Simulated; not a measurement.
One change: `COC1O[SiH2]1` becomes `[AlH2][CH]1O[SiH2]1`.

PBE0-D4/def2-TZVP geometries, multiplicity 1. Each molecule was computed in one conformer, which needn't be the lowest.

| property | `COC1O[SiH2]1` |
| --- | --- |
| LUMO energy (ωB97M-V/def2-TZVPP) / eV | 1.19 |
| size of the dipole moment (PBE/def2-TZVPP) / D | 0.72 |
| LUMO energy (PBE0/def2-TZVPP) / eV | -0.55 |
| HOMO–LUMO gap (PBE0/def2-TZVPP) / eV | 6.86 |
| LUMO energy (B3LYP/def2-TZVPP) / eV | -0.79 |
| HOMO energy (B3LYP/def2-TZVPP) / eV | -7.20 |

Question: Give the same properties after the change, and the shifts. (Estimate.)

Answer: the program gave:
| property | `[AlH2][CH]1O[SiH2]1` | shift |
| --- | --- | --- |
| LUMO energy (ωB97M-V/def2-TZVPP) / eV | 0.19 | -1.00 |
| size of the dipole moment (PBE/def2-TZVPP) / D | 1.57 | 0.85 |
| LUMO energy (PBE0/def2-TZVPP) / eV | -1.41 | -0.86 |
| HOMO–LUMO gap (PBE0/def2-TZVPP) / eV | 5.86 | -1.00 |
| LUMO energy (B3LYP/def2-TZVPP) / eV | -1.62 | -0.83 |
| HOMO energy (B3LYP/def2-TZVPP) / eV | -7.04 | 0.16 |

With PBE0 the HOMO rises by 0.14 eV and the LUMO falls by 0.86 eV, so the gap narrows by about 1.00 eV. PBE moves the HOMO by 0.13 eV and ωB97M-V by 0.18 eV. The zero-point energy changes by -79.2 kJ/mol with -6 modes. Dipoles are sizes alone; their direction can turn.

Positive LUMOs are unbound, so they and the gaps depend on the basis.

B3LYP here is the variant with VWN-RPA as its local correlation; programs differ in this.

Wall times of runs on species here (9 to 11 atoms): PBE0-D4/def2-TZVPP single point (2 runs), 2.2 to 3.8 s each; B97M-V/def2-TZVPP single point (2 runs), 7 to 13 s each; wB97M-V/def2-TZVPP single point (2 runs), 8.5 to 15 s each; PBE0-D4/def2-TZVP relaxation (2 runs), 21 to 43 s each; PBE0-D4/def2-TZVP vibrational analysis (2 runs), 1.9 to 2.5 min each. They ran on 2 to 4 threads of Arm Neoverse V1 or Arm Neoverse V2. The hosts were shared with other jobs. The program was a development build.
